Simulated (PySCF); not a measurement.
C3H10O2Si.
Cartesian coordinates in Å at the PBE0-D3(BJ)/def2-SVP level; atoms count from 1:
```
atom  x, y, z in Å
C1     2.392   -0.265   -0.049
C2     0.963   -0.542   -0.457
O3     0.117    0.427    0.105
Si4   -1.509    0.587   -0.223
C5    -2.523   -0.754    0.565
O6    -2.001    2.023    0.438
H7     3.075   -1.016   -0.475
H8     2.487   -0.287    1.047
H9     2.704    0.730   -0.397
H10    0.668   -1.556   -0.121
H11    0.878   -0.540   -1.562
H12   -1.663    0.582   -1.715
H13   -3.596   -0.594    0.379
H14   -2.253   -1.744    0.166
H15   -2.360   -0.763    1.654
H16   -1.480    2.796    0.203
```

Computed with PySCF at CAM-B3LYP/def2-SVPD, non-relativistic, on one gas-phase PBE0-D3(BJ)/def2-SVP geometry that isn't relaxed in the solvent. The solvent is an IEF-PCM continuum (Bondi radii, 1.10 Å for H, scaled by 1.2), and excitations are vertical TDDFT with non-equilibrium linear response and a frozen core. The model holds no explicit solvent molecules, cavitation or dispersion.

| run | E − E(gas) (kcal/mol) | HOMO (eV) | HOMO–LUMO gap (eV) | dipole (D) | lowest singlet (eV) | static polarisability (au) |
| --- | --- | --- | --- | --- | --- | --- |
| gas | 0.00 | -9.32 | 10.36 | 1.53 | 7.48 | 71.0 |
| P | -4.50 | -9.28 | 10.41 | 1.99 | 7.55 | 87.6 |
| Q | -3.89 | -9.28 | 10.41 | 1.91 | 7.54 | 85.1 |

The runs were made in chloroform and tetrahydrofuran. Which run belongs to which solvent?

P = tetrahydrofuran, Q = chloroform. The dielectric constants are 4.711 (chloroform), 7.426 (tetrahydrofuran), and the energy falls further as ε rises. The optical constants n² used for the excitations are 2.09, 1.97 in the same order. In this model the ground state sees the solvent through ε alone.

How constant is the ratio of the lowering to (ε − 1)/(2ε + 1)?

```csv
solvent,(ε − 1)/(2ε + 1),E − E(gas) (kcal/mol),ratio (kcal/mol),polarisation term (kcal/mol)
chloroform,0.356,-3.89,-10.9,-4.22
tetrahydrofuran,0.405,-4.50,-11.1,-4.96
```

The ratio changes by +1.7 % in size from chloroform to tetrahydrofuran. The polarisation term is half the interaction of the solute with the induced surface charges.

The run took 32 s of wall time on one thread of an x86-64 server, no GPU, on a shared host. This is the whole response run at CAM-B3LYP/def2-SVPD in tetrahydrofuran, SCF included.
